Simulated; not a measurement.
The numbers below are computed, except where a source is named.
Sr XXXIV, configuration [He] 2s2 2p1.

Level of theory: Dirac Kohn-Sham, PBE, spin-unpolarised, spherical densities, finite nucleus; open shells fill j = l - 1/2 first; Fermi nuclear charge, rms radius 4.224 fm (a radial shooting solver on a logarithmic mesh with Libxc functionals).

Energy parts (Ry):
part                       energy
total                 -3875.28309
kinetic                4039.69162
electron-nucleus      -8091.74804
Hartree                 249.01414
exchange-correlation    -72.24081

Orbitals (lengths in bohr, moments of r in powers of bohr; <r^-3> diverges for s and p1/2):
orbital  occ.  eigenvalue (Ry)  <1/r>  <r^-3>  small-component weight
1s1/2       2        -1357.947  39.12       -                1.92e-02
2s1/2       2        -312.7043  9.435       -                4.42e-03
2p1/2       1        -305.0517  9.368       -                4.36e-03
2p3/2       0        -299.0406  9.013    2019                4.27e-03

The highest occupied level is 2p1/2 at -4150.4 eV. Summed over all electrons, <r^2> = 0.08754 bohr^2, which gives a Langevin (diamagnetic) susceptibility term of -0.0693 x 10^-6 cm^3/mol. The electron density at the nucleus is 6.102e+04 e/bohr^3. For comparison, the ionisation energy in NIST's Atomic Spectra Database is 4232 eV (semi-empirical). In exact Kohn-Sham theory the highest level is minus the ionisation energy, but local and semilocal functionals leave it too shallow, through self-interaction and a potential that decays too fast; potentials with the right tail come closer. The density falls to 0.001 e/bohr^3 at r = 0.54 bohr.

Beside tabulated values, note that spin-unpolarised runs miss the spin-polarisation part of the exchange energy of open shells.

Run time: the run behind this took 0.04 s of wall time on one thread (processor not recorded).
